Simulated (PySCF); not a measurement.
Several orderings of computed values.

Species are written as SMILES; each is one conformer at its optimised geometry, gas phase, non-relativistic unless stated. Electronic properties by PySCF.

Dipoles, sizes and rotational constants follow the conformer. The torsions of the flexible species, by atom-mapped SMILES:
- `[CH3:1][CH2:2][C@@:3]1([O:4][CH:5]([F:6])[F:7])[O:8][C@H:9]1[CH3:10]`: C1–C2–C3–O4 67°, C2–C3–O4–C5 88°, C3–O4–C5–F6 -91°
- `[CH3:1][O:2][c:3]1[s:4][cH:5][p:6][c:7]1[CH:8]([CH3:9])[CH3:10]`: C1–O2–C3–S4 -2°, P6–C7–C8–C9 -90°
- `[CH2:1]=[C:2]([F:3])[CH2:4][Si@:5]([CH3:6])([SiH3:7])[O:8][CH3:9]`: C1–C2–C4–Si5 99°, C2–C4–Si5–C6 70°, C4–Si5–O8–C9 179°
- `[CH3:1]/[C:2](=[CH:3]\[CH2:4][SiH3:5])[O:6][SiH2:7][CH2:8][F:9]`: C2–C3–C4–Si5 91°, C1–C2–O6–Si7 -10°, C2–O6–Si7–C8 -179°, O6–Si7–C8–F9 180°
- `[CH3:1][C:2]#[C:3][C@@:4]1([SiH3:5])[CH2:6][C@H:7]1[C:8]([CH3:9])=[O:10]`: C6–C7–C8–C9 -162°
- `[CH3:1][CH2:2][O:3][SiH2:4][CH2:5]/[C:6]([SiH3:7])=[CH:8]/[F:9]`: C1–C2–O3–Si4 -176°, C2–O3–Si4–C5 -178°, O3–Si4–C5–C6 59°, Si4–C5–C6–Si7 81°
- `[CH3:1][CH2:2]/[C:3]([CH3:4])=[C:5](/[CH3:6])[C:7]([CH3:8])=[S:9]`: C1–C2–C3–C4 82°, C3–C5–C7–C8 -147°

The conformers of `CC(=O)O[Si@H](N)OC(C)C` and `c1coc([SiH]2CCCC2)c1` aren't listed.

Task: Rank by smallest rotational constant, highest first (GFN2-xTB).
A. `CC[C@@]1(OC(F)F)O[C@H]1C`
B. `C/C(=C\C[SiH3])O[SiH2]CF`
C. `O([Si@@](C)([SiH3])CC(=C)F)C`
D. `COc1scpc1C(C)C`

Result: A (0.719 GHz), C (0.647 GHz), D (0.588 GHz), B (0.351 GHz).

Task: Rank by HOMO–LUMO gap, highest first (PBE0/pcSseg-1 at GFN2-xTB geometries).
A. `CC/C(C)=C(/C)C(C)=S`
B. `CC#C[C@@]1([SiH3])C[C@H]1C(C)=O`
C. `C=C(F)C[Si@](C)([SiH3])OC`
D. `CCO[SiH2]C/C([SiH3])=C/F`
E. `CC(=O)O[Si@H](N)OC(C)C`
F. `CC[C@@]1(OC(F)F)O[C@H]1C`
G. `C1=COC([SiH]2CCCC2)=C1`
H. `[SiH2]=S`

Result: F (9.76 eV), E (7.93 eV), C (7.06 eV), D (6.76 eV), G (6.46 eV), B (6.32 eV), H (4.46 eV), A (3.84 eV).

Task: Rank by dipole moment, highest first (PBE0/pcSseg-1 at GFN2-xTB geometries).
A. `C=C(F)C[Si@](C)([SiH3])OC`
B. `c1pc(c(OC)s1)C(C)C`
C. `CC[C@@]1(OC(F)F)O[C@H]1C`
D. `CC#C[C@@]1([SiH3])C[C@H]1C(C)=O`
E. `[SiH2]=S`

Result: C (3.41 D), E (3.04 D), B (2.62 D), D (2.03 D), A (1.88 D).

Task: Give the two extremes of that set in atomic units.

Result: `C=C(F)C[Si@](C)([SiH3])OC`: 0.74 au; `CC[C@@]1(OC(F)F)O[C@H]1C`: 1.34 au.

Task: Rank by HOMO energy, highest first (PBE0/pcSseg-1 at GFN2-xTB geometries).
A. `C(O[Si@H](N)OC(C)C)(C)=O`
B. `C(/C(=S)C)(C)=C(\C)CC`
C. `[SiH2]=S`
D. `c1coc([SiH]2CCCC2)c1`
E. `CCO[SiH2]C/C(=C/F)[SiH3]`
F. `COC1=C(C(C)C)P=CS1`

Result: B (-5.91 eV), F (-6.27 eV), D (-6.58 eV), E (-6.88 eV), C (-7.24 eV), A (-7.73 eV).

Task: Give the two extremes of that set in hartree.

Result: `CC(=O)O[Si@H](N)OC(C)C`: -0.284 Eh; `CC/C(C)=C(/C)C(C)=S`: -0.217 Eh.

Cost: 10 timed runs behind this (PBE0/pcSseg-1 NMR shielding; inputs of 4 to 23 atoms) took 2.2 s to 3.1 min of wall time each (median 57 s), on one thread of various AMD EPYC, Arm Neoverse and Intel Xeon processors (where recorded). Some hosts were shared, so the times are rough.
